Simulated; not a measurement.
Isolated molecules relaxed with PBE0-D4/def2-TZVP; ΔE leaves out vibrations. CCSD(T)/CBS is the MP2 limit (def2-TZVPP, def2-QZVPP) plus CCSD(T) − MP2 in def2-TZVPP, frozen cores. This one scheme is used for every species. Functionals use def2-TZVPP. One conformer a species, not always the lowest.

`OCO[SiH3]` + NH₃ → `NCO[SiH3]` + H₂O  (substitution at a C–O bond)

`OCO[SiH3]`:

```xyz
10

O     1.924    0.548   -1.151
C     0.838    0.676   -0.308
O     0.107   -0.524   -0.275
Si   -1.181   -0.797    0.711
H     1.599    0.360   -2.037
H     0.169    1.491   -0.627
H     1.246    0.907    0.682
H    -1.633   -2.179    0.434
H    -0.790   -0.652    2.141
H    -2.279    0.170    0.431
```

NH₃:

Z-matrix (Å, degrees):
```
N
H 1 1.013
H 1 1.013 2 107.1
H 1 1.013 2 107.1 3 -114.5
```

`NCO[SiH3]`:

Z-matrix (Å, degrees):
```
C
O 1 1.428
N 1 1.417 2 112.7
H 1 1.096 2 109.0 3 -120.9
H 1 1.096 2 109.0 3 120.9
Si 2 1.643 1 123.3 3 179.9
H 3 1.012 1 111.2 2 60.4
H 3 1.012 1 111.2 2 -60.3
H 6 1.481 2 106.7 1 -179.9
H 6 1.491 2 111.1 1 -59.9
H 6 1.491 2 111.1 1 60.1
```

H₂O:

```xyz
3

O     0.142    0.049   -0.359
H    -0.619    0.484    0.031
H     0.476   -0.532    0.328
```

| level | ΔE (kcal/mol) |
| --- | --- |
| BLYP-D4 | -3.0 |
| r2SCAN0-D4 | -3.0 |
| MP2/def2-QZVPP | -4.4 |
| CCSD/CBS(def2) | -3.7 |

What does CCSD(T)/CBS give? (Best estimate.)

The program gave: -3.9 kcal/mol. The listed levels differ from it by 0.9, 0.9, -0.5, 0.2 kcal/mol.

Largest T1 diagnostic among the species: 0.011.

At CCSD(T), def2-SVP lies +0.9 kcal/mol from the extrapolated value and def2-TZVPP +0.6 kcal/mol. Leaving LDA and LC-ωPBE aside and taking each functional with its dispersion term where it has one, the values, not all of them listed here, spread over 1.4 kcal/mol, from revPBE-D4 to B97M-V. In def2-TZVPP, CCSD(T) changes the Hartree–Fock value by −1.7 kcal/mol (the triples alone add −0.1 kcal/mol) and MP2 changes it by −2.5 kcal/mol.

CCSD(T)/CBS has its own doubt, a few kJ/mol and more with outer-core shells, so smaller differences from it don't rank the levels.

Wall times of runs on species here (3 to 11 atoms): BLYP-D4/def2-TZVPP single point (4 runs), 0.2 to 2.4 s each; PBE0-D4/def2-TZVPP single point (4 runs), 0.2 to 3.5 s each; LC-wPBE/def2-TZVPP single point (3 runs), 0.75 to 3.2 s each; CCSD(T)/def2-QZVPP single point (2 runs), 1.4 to 10 s each; MP2/def2-QZVPP single point (2 runs), 26 s each; PBE0-D4/def2-TZVP vibrational analysis (4 runs), 0.8 s to 2.6 min each. They ran on 2 threads of various AMD EPYC and Arm Neoverse processors (where recorded). Some hosts were shared, and the program was a development build.
